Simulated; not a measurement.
Bonds to the group Y in football cage [(HSn)11(YSn)O14(OH)6]2+, five-coordinate site. Isolated molecules, 0 K electronic values unless said otherwise. Each species was relaxed from one start; no search for lower structures was made at this level. In the def2 sets, heavy atoms carry core potentials. Strings in code marks are SMILES.

These are PBE-D3(BJ)/def2-SVP values and carry that method's errors. All candidates: charge +2, multiplicity 1.

```json
{
  "HOMO–LUMO gap": "3.51 eV",
  "vertical electron affinity (Delta-SCF)": "6.69 eV",
  "HOMO": "-11.64 eV"
}
```

### Question
Name which member has these values.
A. football cage [(HSn)11(but-3-enylSn)O14(OH)6]2+, five-coordinate site
B. football cage [(HSn)11(ethylSn)O14(OH)6]2+, five-coordinate site
C. football cage [(HSn)11(2,2,2-trifluoroethylSn)O14(OH)6]2+, five-coordinate site
D. football cage [(HSn)11(cyclopentylSn)O14(OH)6]2+, five-coordinate site

### Answer
D, football cage [(HSn)11(cyclopentylSn)O14(OH)6]2+, five-coordinate site. The others give football cage [(HSn)11(2,2,2-trifluoroethylSn)O14(OH)6]2+, five-coordinate site: 3.79 eV, 6.86 eV, -12.11 eV; football cage [(HSn)11(but-3-enylSn)O14(OH)6]2+, five-coordinate site: 2.16 eV, 6.72 eV, -10.31 eV; football cage [(HSn)11(ethylSn)O14(OH)6]2+, five-coordinate site: 3.69 eV, 6.74 eV, -11.87 eV
